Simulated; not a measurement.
`C[S][Ti]([Cl])([Cl])[Cl]`, charge 0, multiplicity 1.

**Question.** Give a relaxed structure at PBE0-D4/def2-TZVP (the Gaussian-basis code of the program). (Estimate.)

**Answer.** The program gave:
Z-matrix (Å, degrees):
```
C
S 1 1.820
H 1 1.089 2 110.5
H 1 1.090 2 106.6 3 118.8
H 1 1.089 2 110.5 3 -122.4
Ti 2 2.233 1 100.2 3 61.7
Cl 6 2.168 2 104.9 1 -179.9
Cl 6 2.182 2 107.5 1 -58.7
Cl 6 2.182 2 107.5 1 58.9
```
Point group Cs.
This is one stationary point; other conformers may exist.

Wall time of a run on this molecule: PBE0-D4/def2-TZVP vibrational analysis, 2.2 min. It ran on 8 threads of Arm Neoverse V2. Shared host; development build.
